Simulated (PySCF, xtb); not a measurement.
2-chlorosilylethanol (C2H7ClOSi), SMILES C(CO)[SiH2]Cl.

GFN2-xTB (xtb) at its own geometry gives an orbital gap of 5.84 eV and a dipole moment of 2.05 D.

Geometry: B3LYP-D3(BJ)/def2-SVP. Other conformers were not sampled.

Question: What does PBE/def2-TZVP in PySCF give? (Estimate from the structure and the level; the computed values follow.)

Answer: gap 6.00 eV (levels -6.65 and -0.65 eV), dipole 2.45 D.
